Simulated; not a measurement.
Reactions of H₂MgO, SMILES `[OH][MgH]`.

Isolated molecules relaxed with PBE0-D4/def2-TZVP; ΔE leaves out vibrations. CCSD(T)/CBS is the MP2 limit (def2-TZVPP, def2-QZVPP) plus CCSD(T) − MP2 in def2-TZVPP, frozen cores. This one scheme is used for every species, atoms too. Functionals use def2-TZVPP. Open shells (•) are unrestricted, without spin–orbit coupling. Spin–orbit coupling would lower the free atoms: a little for O. For Mg outer-core shells are correlated without core-valence functions, so the limit isn't a true one: a few kJ/mol of doubt a bond, and 10 to 20 or more in all where bonds break to atoms.

```
                                          reaction  MP2/CBS(def2) (kJ/mol)  LDA (SPW92) (kJ/mol)
           `[OH][MgH]` + CH₃OH → `C[O][MgH]` + H₂O                      -1                    -1
                 `[OH][MgH]` + H₂ → `[MgH2]` + H₂O                     120                    95
               `[OH][MgH]` → 2 H• + Mg (atom) + O•                    1107                  1197
                  `[OH][MgH]` → `[MgH]`• + `[OH]`•                     526                   529
`[OH][MgH]` + dimethylamine → `C[N](C)[MgH]` + H₂O                      77                    72
             `[OH][MgH]` + H₂S → `[MgH][SH]` + H₂O                      -9                   -14
           `[OH][MgH]` + CH₃SH → `C[S][MgH]` + H₂O                      10                     6
```

(1) Give the CCSD(T)/CBS values in the same order. (An estimate is asked.)

Largest T1 diagnostic: 0.012, for `[MgH]`•.

## Answers

(1) The program gave: -1, 108, 1078, 495, 76, -11, 9 kJ/mol.

Wall-clock times of runs on species here (2 to 11 atoms): PBE0-D4/def2-TZVPP single point (14 runs), 0.05 to 2 s each; PBE0-D4/def2-TZVP relaxation (14 runs), 0.15 to 13 s each; PBE0-D4/def2-TZVP vibrational analysis (14 runs), 0.15 to 82 s each; MP2/def2-QZVPP single point (3 runs), 8 to 14 s each. They ran on 2 to 4 threads of various AMD EPYC, Arm Neoverse and Intel Xeon processors (where recorded). Some hosts were shared, and the program was a development build.
